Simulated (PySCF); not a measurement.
Species: C₃H₈Ge.
SMILES: `C1[CH2][GeH2][CH2]1`

Method used: PySCF 2.14.0, PBE0-D3(BJ)/def2-SVP geometry optimisation, gas phase.

Take the most abundant isotopes and a rigid rotor. 

**Question.** Give the principal moments of inertia and the rotational constants in GHz.

**Answer.** Ia = 57.80, Ib = 120.81, Ic = 159.68 u·Å²; 505379 MHz·u·Å²/I gives 8744, 4183 and 3165 MHz, that is A = 8.7442, B = 4.1832, C = 3.1650 GHz.

**Question.** Classify the top.

**Answer.** An asymmetric top: κ = (2 × 4183 − 8744 − 3165)/(8744 − 3165) ≈ -0.63.

**Question.** Is it planar, by Δ = Ic − Ia − Ib?

**Answer.** Not planar: Δ = Ic − Ia − Ib = -18.93 u·Å². For a rigid frame Δ = −2 Σ m c², so Σ m c² = 9.46 u·Å² lies off the ab plane: 8.33 from hydrogen and 1.13 from heavier atoms. The atom farthest from that plane is 1.42 Å away.

**Question.** Give the other two planar moments, Paa and Pbb, and the rms extents of the mass along the axes.

**Answer.** Paa = Σ m a² = (Ib + Ic − Ia)/2 = 111.35 and Pbb = Σ m b² = (Ia + Ic − Ib)/2 = 48.33 u·Å². With the mass M = 117.98 u, the rms extents √(P/M) along a, b and c are 0.97, 0.64, 0.28 Å.

**Question.** Give the coordinates in the principal-axis frame, origin at the centre of mass.

**Answer.** The sense of each axis is arbitrary; atoms in the order of the calculation.
| atom | mass (u) | a (Å) | b (Å) | c (Å) |
| --- | --- | --- | --- | --- |
| C1 | 12.000 | -1.800 | 0.000 | 0.199 |
| C2 | 12.000 | -0.898 | -1.205 | -0.161 |
| Ge3 | 73.921 | 0.662 | 0.000 | 0.022 |
| C4 | 12.000 | -0.898 | 1.205 | -0.161 |
| H5 | 1.008 | -1.994 | 0.000 | 1.284 |
| H6 | 1.008 | -2.786 | 0.000 | -0.297 |
| H7 | 1.008 | -1.015 | -1.508 | -1.213 |
| H8 | 1.008 | -0.998 | -2.098 | 0.473 |
| H9 | 1.008 | 1.311 | 0.001 | 1.421 |
| H10 | 1.008 | 1.762 | 0.000 | -1.060 |
| H11 | 1.008 | -0.998 | 2.098 | 0.473 |
| H12 | 1.008 | -1.015 | 1.508 | -1.213 |

**Question.** Predict some low-J microwave lines.

**Answer.** The dipole components are |μa| = 0.32 D, |μb| = 0.00 D, |μc| = 0.11 D; the mirror of this Cs structure is the ac plane, so μb vanishes by symmetry and there are no b-type lines. The squared components, which scale the intensities, stand as 1.00 : 0.12 (a : c). Some lines, for components of 0.1 D or more:

```
type  branch         J(Ka,Kc)    MHz  lower level (cm⁻¹)
   a       Q  3(2,1) ← 3(2,2)    740               2.147
   a       Q  1(1,0) ← 1(1,1)   1018               0.397
   a       Q  2(1,1) ← 2(1,2)   3055               0.853
   c       Q  2(1,2) ← 2(0,2)   3695               0.730
   c       Q  1(1,1) ← 1(0,1)   4561               0.245
   a       Q  3(1,2) ← 3(1,3)   6095               1.535
   a       R  1(0,1) ← 0(0,0)   7348               0.000
   c       Q  3(2,2) ← 3(1,2)  12259               1.738
   c       R  1(1,0) ← 0(0,0)  12927               0.000
   a       R  2(1,2) ← 1(1,1)  13678               0.397
   c       Q  2(2,1) ← 2(1,1)  13683               0.955
   a       R  2(0,2) ← 1(0,1)  14544               0.245
   a       R  2(1,1) ← 1(1,0)  15714               0.431
   a       R  3(1,3) ← 2(1,2)  20428               0.853
   a       R  3(2,2) ← 2(2,1)  22044               1.412
   a       R  3(2,1) ← 2(2,0)  22632               1.417
   c       Q  3(3,1) ← 3(2,1)  24700               2.172
   c       R  2(2,0) ← 1(1,0)  29550               0.431
   c       R  3(1,2) ← 2(0,2)  30218               0.730
   c       R  3(2,1) ← 2(1,1)  36467               0.955
   c       R  3(2,2) ← 2(1,2)  38782               0.853
   c       R  3(3,0) ← 2(2,0)  47346               1.417
   c       R  3(3,1) ← 2(2,1)  47484               1.412
```

**Question.** Estimate the classical rotational partition function at 25 K, 50 K and 100 K.

**Answer.** Point group Cs, symmetry number σ = 1; q = (√π/σ)·√((kT/h)³/(ABC)), k/h = 20836.6 MHz/K: 1960 at 25 K, 5540 at 50 K, 15700 at 100 K.

No PBE0-D3(BJ)/def2-SVP frequencies stand behind this structure, so it isn't proved a minimum. These are rigid-rotor constants of the computed structure; measured ground-state constants (B0) also hold zero-point vibration.

Time and hardware: the PBE0-D3(BJ)/def2-SVP geometry optimisation behind this (12 atoms in its input) took 38 s on one thread of Arm Neoverse V2, with a peak memory of 0.49 GiB. The host was shared with other jobs.
